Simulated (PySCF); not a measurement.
Zn(Me) (CH3Zn), SMILES [CH3][Zn+], charge +1. Heavy atoms are numbered as in [Zn+:1][CH3:2]. Hydrogens are named by the atom that carries them.

Coordinates come from a B3LYP-D3(BJ)/def2-TZVP optimisation. The multiplicity is an assumed one; other spin states were not compared. The isomer is the one that the SMILES or the coordinates give; other isomers of the formula were not compared.

All values below come from PySCF with PBE/def2-TZVPD.

Atomic charges (e), one atom of each kind:

```json
[
 {"atom": "Zn1", "meta-Löwdin": "0.97", "IAO": "[?]"},
 {"atom": "C2 (CH3)", "meta-Löwdin": "-0.51", "IAO": "[?]"},
 {"atom": "H on C2", "meta-Löwdin": "0.18", "IAO": "[?]"}
]
```

Task: Complete the blanks. (An estimate is asked for; the answer gives what the named calculation found.)

Result: 
- Zn1, IAO: 1.04
- C2 (CH3), IAO: -0.67
- H on C2, IAO: 0.21
